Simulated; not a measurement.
`CCOC(C)OC(C)=O` → `CCOCOC(=O)CC`  (isomerisation)

Calculated with an electronic-structure code (gas phase, PBE0-D4/def2-TZVP geometries, no zero-point term in ΔE). CCSD(T)/CBS adds triple-zeta CCSD(T) − MP2 to the extrapolated MP2 energy (def2 sets, frozen cores). DFT in def2-TZVPP. B3LYP here is the variant with VWN-RPA as its local correlation; programs differ in this. HSE06 is defined as in plane-wave codes. Each species was taken in one conformer, which may not be the lowest.

```json
{"level": "LDA (SPW92)", "ΔE (kJ/mol)": "29.3", "difference from CCSD(T)/CBS": "4.6"}
{"level": "PBE-D4", "ΔE (kJ/mol)": "23.5", "difference from CCSD(T)/CBS": "-1.2"}
{"level": "revPBE-D4", "ΔE (kJ/mol)": "22.5", "difference from CCSD(T)/CBS": "-2.2"}
{"level": "BLYP-D4", "ΔE (kJ/mol)": "23.1", "difference from CCSD(T)/CBS": "-1.6"}
{"level": "r2SCAN-D4", "ΔE (kJ/mol)": "27.6", "difference from CCSD(T)/CBS": "2.9"}
{"level": "B97M-V", "ΔE (kJ/mol)": "29.0", "difference from CCSD(T)/CBS": "4.3"}
{"level": "PBE0-D4", "ΔE (kJ/mol)": "24.1", "difference from CCSD(T)/CBS": "-0.6"}
{"level": "B3LYP-D4", "ΔE (kJ/mol)": "23.8", "difference from CCSD(T)/CBS": "-0.9"}
{"level": "r2SCANh-D4", "ΔE (kJ/mol)": "27.3", "difference from CCSD(T)/CBS": "2.6"}
{"level": "HSE06-D4", "ΔE (kJ/mol)": "24.0", "difference from CCSD(T)/CBS": "-0.7"}
{"level": "BHLYP-D4", "ΔE (kJ/mol)": "24.6", "difference from CCSD(T)/CBS": "-0.1"}
{"level": "CAM-B3LYP-D4", "ΔE (kJ/mol)": "25.5", "difference from CCSD(T)/CBS": "0.8"}
{"level": "ωB97X-V", "ΔE (kJ/mol)": "24.7", "difference from CCSD(T)/CBS": "0.0"}
{"level": "ωB97M-V", "ΔE (kJ/mol)": "25.7", "difference from CCSD(T)/CBS": "1.0"}
{"level": "PBE-QIDH", "ΔE (kJ/mol)": "24.5", "difference from CCSD(T)/CBS": "-0.2"}
{"level": "PBE", "ΔE (kJ/mol)": "23.0", "difference from CCSD(T)/CBS": "-1.7"}
{"level": "revPBE", "ΔE (kJ/mol)": "20.9", "difference from CCSD(T)/CBS": "-3.8"}
{"level": "BLYP", "ΔE (kJ/mol)": "22.0", "difference from CCSD(T)/CBS": "-2.7"}
{"level": "r2SCAN", "ΔE (kJ/mol)": "27.5", "difference from CCSD(T)/CBS": "2.8"}
{"level": "PBE0", "ΔE (kJ/mol)": "23.7", "difference from CCSD(T)/CBS": "-1.0"}
{"level": "B3LYP", "ΔE (kJ/mol)": "23.1", "difference from CCSD(T)/CBS": "-1.6"}
{"level": "r2SCANh", "ΔE (kJ/mol)": "27.3", "difference from CCSD(T)/CBS": "2.6"}
{"level": "r2SCAN0", "ΔE (kJ/mol)": "26.8", "difference from CCSD(T)/CBS": "2.1"}
{"level": "HSE06", "ΔE (kJ/mol)": "23.6", "difference from CCSD(T)/CBS": "-1.1"}
{"level": "BHLYP", "ΔE (kJ/mol)": "24.1", "difference from CCSD(T)/CBS": "-0.6"}
{"level": "CAM-B3LYP", "ΔE (kJ/mol)": "25.1", "difference from CCSD(T)/CBS": "0.4"}
{"level": "LC-ωPBE", "ΔE (kJ/mol)": "24.6", "difference from CCSD(T)/CBS": "-0.1"}
{"level": "RPA@PBE/def2-TZVPP", "ΔE (kJ/mol)": "21.6", "difference from CCSD(T)/CBS": "-3.1"}
{"level": "MP2/def2-SVP", "ΔE (kJ/mol)": "24.6", "difference from CCSD(T)/CBS": "-0.1"}
{"level": "CCSD/def2-SVP", "ΔE (kJ/mol)": "23.7", "difference from CCSD(T)/CBS": "-1.0"}
{"level": "CCSD(T)/def2-SVP", "ΔE (kJ/mol)": "24.3", "difference from CCSD(T)/CBS": "-0.4"}
{"level": "HF/def2-TZVPP", "ΔE (kJ/mol)": "22.8", "difference from CCSD(T)/CBS": "-1.9"}
{"level": "MP2/def2-TZVPP", "ΔE (kJ/mol)": "24.0", "difference from CCSD(T)/CBS": "-0.7"}
{"level": "SCS-MP2/def2-TZVPP", "ΔE (kJ/mol)": "22.4", "difference from CCSD(T)/CBS": "-2.3"}
{"level": "CCSD/def2-TZVPP", "ΔE (kJ/mol)": "23.2", "difference from CCSD(T)/CBS": "-1.5"}
{"level": "CCSD(T)/def2-TZVPP", "ΔE (kJ/mol)": "23.7", "difference from CCSD(T)/CBS": "-1.0"}
{"level": "HF/def2-QZVPP", "ΔE (kJ/mol)": "22.9", "difference from CCSD(T)/CBS": "-1.8"}
{"level": "MP2/def2-QZVPP", "ΔE (kJ/mol)": "24.6", "difference from CCSD(T)/CBS": "-0.1"}
{"level": "MP2/CBS(def2)", "ΔE (kJ/mol)": "25.0", "difference from CCSD(T)/CBS": "0.3"}
{"level": "CCSD/CBS(def2)", "ΔE (kJ/mol)": "24.2", "difference from CCSD(T)/CBS": "-0.5"}
{"level": "CCSD(T)/CBS", "ΔE (kJ/mol)": "24.7", "difference from CCSD(T)/CBS": "0"}
```

Largest T1 diagnostic among the species: 0.013.

Leaving LDA and LC-ωPBE aside and taking each functional with its dispersion term where it has one, the values spread over 6.5 kJ/mol, from revPBE-D4 to B97M-V. LDA lies +6.2 kJ/mol from PBE without D4.

CCSD(T)/CBS has its own doubt, a few kJ/mol and more with outer-core shells, so smaller differences from it don't rank the levels.

Wall times of runs on species here (21 atoms): CAM-B3LYP-D4/def2-TZVPP single point (2 runs), 2.1 to 7.5 s each; LC-wPBE/def2-TZVPP single point (2 runs), 2.1 to 11 s each; CCSD(T)/def2-SVP single point (2 runs), 2.4 to 13 s each; wB97M-V/def2-TZVPP single point (2 runs), 3.4 to 17 s each; B97M-V/def2-TZVPP single point (2 runs), 3 to 23 s each; PBE0-D4/def2-TZVP relaxation (2 runs), 9 to 67 s each. They ran on one NVIDIA H100 GPU, with 4 to 6 threads of AMD EPYC 7R13 (where recorded). Some hosts and some GPUs were shared, so the times are rough. The program was a development build.
